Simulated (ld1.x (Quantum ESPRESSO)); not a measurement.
PBEsol ultrasoft dataset for Ac, scalar-relativistic all-electron reference.

* Element: Ac
* Generator: ld1.x (Quantum ESPRESSO) 7.5
* Type: ultrasoft
* Functional: PBEsol
* Relativity: scalar-relativistic
* Frozen core: [Xe] 4f14
* Valence charge: 21
* Reference configuration: 5d10 6s2 6p6 6d1 7s2 7p0
* Partial waves: 6s (bound): rcut 2.60, rcutus 3.05 bohr; 7s (bound): rcut 2.60, rcutus 3.05 bohr; 6p (bound): rcut 2.55, rcutus 2.90 bohr; 7p (bound, empty): rcut 2.55, rcutus 2.90 bohr; 5d (bound): rcut 1.40, rcutus 1.55 bohr; 6d (bound): rcut 1.40, rcutus 1.55 bohr; 5f channel at 0.2 Ry: rcut 2.30, rcutus 2.70 bohr; 5f channel at 2.15 Ry: rcut 2.30, rcutus 2.70 bohr
* Local potential: all-electron potential smoothed inside 2.55 bohr (lloc = -1)
* Core correction: Bessel-smoothed model core inside 0.70 bohr
* Augmentation charge: built from norm-conserving waves at rcut, not smoothed further

All-electron outer shells of the reference configuration (PBEsol, scalar-relativistic, ld1.x):

```tsv
shell	level (eV)	outermost node (bohr)	outermost maximum (bohr)
5s	-262.75	0.39	0.67
5p	-175.06	0.43	0.75
5d	-80.10	0.45	0.86
6s	-40.65	0.83	1.45
6p	-20.14	0.95	1.75
7s	-3.97	1.90	3.76
6d	-2.27	1.17	2.65
7p	-1.16	2.40	5.20
```

What the tests gave:

- Largest excitation error: +4295 meV (all-electron minus pseudo) for 5d10 6s2 6p6 6d0 7s0 7p0, out of 7 test configurations
- Lowest eigenvalue of the overlap operator: -0.05 (s channel); it is negative, so in a basis up to 400 Ry S is not positive definite and the file is unfit for use

A Bessel basis up to 400 Ry misses an occupied level by 0.87 Ry, so cutoffs and ghosts were not judged. Its overlap operator is not positive definite in a basis up to 400 Ry (lowest eigenvalue s -0.05), so the file is unfit for use: the generalised eigenproblem breaks down once the basis is large enough, and its test numbers describe a broken file. The potential misses its own reference levels by up to 3.5 eV, so it is not fit for use.

Generation and tests took about 4.9 s on one core of a shared server CPU.
